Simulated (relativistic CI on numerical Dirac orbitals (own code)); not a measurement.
# Level scheme of Mc⁷⁷⁺

Method of calculation: Dirac-Coulomb-Breit CI, orbitals from a KLI potential per configuration, model QED (radiative potential, 1s self-energy scaled to tabulated hydrogen-like ionisation energies up to Z = 110 and extrapolated), unscaled Slater integrals (own radial code, finite nucleus).

Configuration list (outside the closed core [Ar] 3d10): 4s2 4p6 4d2, 4s2 4p6 4d 4f, 4s2 4p5 4d3, 4s2 4p5 4d2 4f, 4s 4p6 4d3, 4s 4p6 4d2 4f, 4s2 4p6 4f 5s, 4s2 4p6 4d 5s, 4s2 4p6 4d 5p, 4s2 4p6 4f2, 4s2 4p5 4f3, 4s 4p6 4f3, 4s2 4p6 4f 5p, 4s2 4p5 4f2 5p, 4s 4p6 4f2 5p. Double excitations out of closed p, d and f shells are left out; levels of such configurations are missing from the list, as are those of other unlisted configurations, and high levels can miss mixing partners.

The lowest level is 4s2 4p6 4d2 3F_2, with 69 % of that term; Hund's rules for 4s2 4p6 4d2 give 3F with J = 2, in agreement.

| No. | Configuration | Term | J | E (eV) | % | Lifetime (s) | jj configuration (%) |
| --- | --- | --- | --- | --- | --- | --- | --- |
| 1 | 4s2 4p6 4d2 | 3F | 2 | 0.000 | 69 |  | 4d3/2^2 (100) |
| 2 | 4s2 4p6 4d2 | 3P | 0 | 17.769 | 63 | 6.76e-02 | 4d3/2^2 (100) |
| 3 | 4s2 4p6 4d2 | 3F | 3 | 181.866 | 100 | 1.82e-08 | 4d3/2 4d5/2 (100) |
| 4 | 4s2 4p6 4d2 | 3P | 2 | 189.284 | 50 | 4.01e-08 | 4d3/2 4d5/2 (100) |
| 5 | 4s2 4p6 4d2 | 1G | 4 | 192.438 | 77 | 1.01e-05 | 4d3/2 4d5/2 (100) |
| 6 | 4s2 4p6 4d2 | 3P | 1 | 192.512 | 100 | 2.87e-08 | 4d3/2 4d5/2 (100) |
| 7 | 4s2 4p5 4d3 | 3D° | 2 | 324.641 | 28 | 2.23e-11 | 4p3/2^3 4d3/2^3 (99) |
| 8 | 4s2 4p5 4d3 | 3P° | 1 | 331.008 | 25 | 1.22e-11 | 4p3/2^3 4d3/2^3 (99) |
| 9 | 4s2 4p5 4d3 | 3P° | 0 | 331.338 | 52 | 4.72e-08 | 4p3/2^3 4d3/2^3 (100) |
| 10 | 4s2 4p5 4d3 | 3F° | 3 | 333.439 | 26 | 4.39e-11 | 4p3/2^3 4d3/2^3 (100) |
| 11 | 4s2 4p6 4d2 | 3F | 4 | 369.671 | 77 | 1.42e-08 | 4d5/2^2 (100) |
| 12 | 4s2 4p6 4d2 | 1D | 2 | 376.150 | 48 | 1.39e-08 | 4d5/2^2 (100) |
| 13 | 4s2 4p6 4d2 | 1S | 0 | 393.797 | 63 | 1.20e-08 | 4d5/2^2 (100) |
| 14 | 4s2 4p5 4d3 | 5F° | 3 | 497.658 | 36 | 3.30e-11 | 4p3/2^3 4d3/2^2 4d5/2 (99) |
| 15 | 4s2 4p5 4d3 | 5S° | 2 | 502.758 | 23 | 3.71e-11 | 4p3/2^3 4d3/2^2 4d5/2 (99) |
| 16 | 4s2 4p5 4d3 | 5G° | 4 | 502.987 | 30 | 6.46e-11 | 4p3/2^3 4d3/2^2 4d5/2 (100) |
| 17 | 4s2 4p5 4d3 | 5D° | 1 | 508.045 | 40 | 2.29e-11 | 4p3/2^3 4d3/2^2 4d5/2 (100) |
| 18 | 4s2 4p5 4d3 | 5D° | 2 | 508.115 | 37 | 1.22e-11 | 4p3/2^3 4d3/2^2 4d5/2 (99) |
| 19 | 4s2 4p5 4d3 | 3G° | 5 | 509.851 | 34 | 3.10e-11 | 4p3/2^3 4d3/2^2 4d5/2 (99) |
| 20 | 4s2 4p5 4d3 | 3H° | 6 | 510.117 | 41 | 6.03e-03 | 4p3/2^3 4d3/2^2 4d5/2 (100) |
| 21 | 4s2 4p5 4d3 | 5D° | 0 | 510.252 | 42 | 2.13e-11 | 4p3/2^3 4d3/2^2 4d5/2 (99) |
| 22 | 4s2 4p5 4d3 | 3F° | 4 | 510.540 | 27 | 3.25e-11 | 4p3/2^3 4d3/2^2 4d5/2 (99) |
| 23 | 4s2 4p5 4d3 | 3G° | 3 | 510.776 | 43 | 2.54e-11 | 4p3/2^3 4d3/2^2 4d5/2 (99) |
| 24 | 4s2 4p5 4d3 | 3G° | 4 | 516.729 | 34 | 5.98e-11 | 4p3/2^3 4d3/2^2 4d5/2 (100) |
| 25 | 4s2 4p5 4d3 | 3D° | 2 | 518.069 | 33 | 2.58e-11 | 4p3/2^3 4d3/2^2 4d5/2 (99) |
| 26 | 4s2 4p5 4d3 | 3S° | 1 | 518.262 | 31 | 1.22e-11 | 4p3/2^3 4d3/2^2 4d5/2 (99) |
| 27 | 4s2 4p5 4d3 | 3G° | 3 | 520.312 | 28 | 1.51e-11 | 4p3/2^3 4d3/2^2 4d5/2 (99) |
| 28 | 4s2 4p5 4d3 | 1H° | 5 | 524.248 | 33 | 6.58e-11 | 4p3/2^3 4d3/2^2 4d5/2 (100) |
| 29 | 4s2 4p5 4d3 | 3G° | 3 | 526.683 | 37 | 1.12e-12 | 4p3/2^3 4d3/2^2 4d5/2 (64) |
| 30 | 4s2 4p5 4d3 | 3F° | 4 | 532.013 | 45 | 7.55e-11 | 4p3/2^3 4d3/2^2 4d5/2 (99) |
| 31 | 4s2 4p5 4d3 | 3F° | 2 | 532.702 | 29 | 9.40e-13 | 4p3/2^3 4d3/2^2 4d5/2 (68) |
| 32 | 4s2 4p5 4d3 | 3P° | 2 | 536.253 | 29 | 3.91e-12 | 4p3/2^3 4d3/2^2 4d5/2 (88) |
| 33 | 4s2 4p5 4d3 | 3D° | 3 | 544.247 | 47 | 4.23e-11 | 4p3/2^3 4d3/2^2 4d5/2 (99) |
| 34 | 4s2 4p5 4d3 | 3D° | 1 | 548.941 | 24 | 7.82e-13 | 4p3/2^3 4d3/2^2 4d5/2 (60) |
| 35 | 4s2 4p6 4d 4f | 3H° | 4 | 552.653 | 82 | 6.51e-11 | 4d3/2 4f5/2 (99) |
| 36 | 4s2 4p5 4d3 | 3D° | 1 | 553.233 | 42 | 1.62e-13 | 4p3/2^3 4d3/2^2 4d5/2 (98) |
| 37 | 4s2 4p6 4d 4f | 3F° | 2 | 581.651 | 32 | 1.23e-13 | 4d3/2 4f5/2 (56) |
| 38 | 4s2 4p6 4d 4f | 3G° | 3 | 603.296 | 47 | 7.86e-14 | 4d3/2 4f5/2 (62) |
| 39 | 4s2 4p6 4d 4f | 3D° | 1 | 611.406 | 26 | 9.37e-14 | 4d3/2 4f5/2 (58) |
| 40 | 4s2 4p6 4d 4f | 3G° | 4 | 618.546 | 39 | 1.69e-12 | 4d3/2 4f7/2 (95) |
| 41 | 4s2 4p6 4d 4f | 3F° | 3 | 623.896 | 44 | 1.47e-12 | 4d3/2 4f7/2 (93) |
| 42 | 4s2 4p6 4d 4f | 3H° | 5 | 627.567 | 58 | 2.05e-12 | 4d3/2 4f7/2 (94) |
| 43 | 4s2 4p6 4d 4f | 3P° | 2 | 630.939 | 50 | 1.66e-12 | 4d3/2 4f7/2 (93) |
| 44 | 4s2 4p5 4d3 | 5F° | 4 | 680.279 | 31 | 6.60e-11 | 4p3/2^3 4d3/2 4d5/2^2 (99) |
| 45 | 4s2 4p5 4d3 | 5G° | 5 | 685.398 | 49 | 2.47e-11 | 4p3/2^3 4d3/2 4d5/2^2 (99) |

Energies count from the lowest computed level; ° marks odd parity; lifetimes are radiative, by E1, M1, E2, M2, E3 decay to levels of this space only. Filled j subshells are mostly left out of the jj labels.

The mean weight of the leading LS term, summed over parents, in these 45 levels is 45 %, and that of the leading jj configuration (from the same eigenvectors) 93 %, so jj coupling describes them better and the LS labels are nominal.

At this charge energies of transitions that change n are usually good to better than 1 %, and those within a shell (Δn = 0) to a few per cent.

LS names give the leading component of a level, which can be under half, so a name can repeat, a term be missing and a line seem to break the LS rules.

Cost: the calculation behind this took 1.4 s on one thread of Arm Neoverse V1. The host was shared with other jobs.
